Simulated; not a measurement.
Cost and result up the ladder for diborane mono Et (C₂H₁₀B₂) (14 atoms). The state is a singlet with charge 0. Geometry: PBE-D4/def2-SVP.

```xyz
14

B     0.925   -0.514    0.090
C     0.173    0.081   -1.170
C    -1.175    0.776   -0.956
H     1.997   -1.074   -0.040
H     0.131   -1.337    0.827
B     0.308   -0.429    1.767
H    -0.753    0.111    1.998
H     0.974   -0.921    2.652
H     1.073    0.403    1.086
H     0.069   -0.754   -1.901
H     0.891    0.771   -1.672
H    -1.084    1.644   -0.270
H    -1.606    1.151   -1.907
H    -1.922    0.092   -0.503
```

The program on 4 threads of Arm Neoverse V2 on a shared host. Times are rough, and most runs start from the orbitals of an earlier one. r2SCAN0-D4/def2-TZVP serves as the yardstick here, not as an exact answer. Differences are given only for rows in sets of like size (and for xTB, whose basis is part of the method), since another set adds its own error. Binding counts from free atoms at the same level (B doublet, C triplet, H doublet; other spins of the atoms weren't run), without zero-point energy or a counterpoise term.

LC-ωPBE has ω = 0.4 bohr⁻¹. B3LYP takes the VWN-RPA correlation. HSE06 is defined as in plane-wave codes, on full-range PBE exchange. Correlated methods freeze 4 core orbitals.

Correlated methods converge slowly with the basis.

```csv
level,functions,wall time,binding energy per atom (eV),difference from r2SCAN0-D4/def2-TZVP (eV)
PBE-D4/def2-SVP,106,0.75 s,3.79,–
PBE-D4/def2-TZVP,184,1.3 s,3.77,0.04
revPBE-D4/def2-TZVP,184,1.4 s,3.70,-0.02
B3LYP-D4/def2-TZVP,184,1.6 s,3.73,0.01
BHLYP-D4/def2-TZVP,184,1.6 s,3.67,-0.05
HSE06-D4/def2-TZVP,184,1.6 s,3.74,0.02
LC-ωPBE/def2-TZVP,184,1.6 s,3.72,0.00
PBE-D4/def2-TZVPD,238,2.3 s,3.77,0.04
PBE0-D4/def2-TZVP (with forces),184,2.3 s,3.74,0.02
r2SCAN-D4/def2-TZVP,184,2.5 s,3.74,0.02
PBE0-D4/def2-TZVPD,238,2.5 s,3.74,0.02
r2SCAN0-D4/def2-TZVP,184,2.5 s,3.72,0.00
r2SCAN-D4/def2-TZVPD,238,4.7 s,3.74,0.02
CCSD(T)/def2-TZVPP,264,6.7 min,3.65,-0.07
```
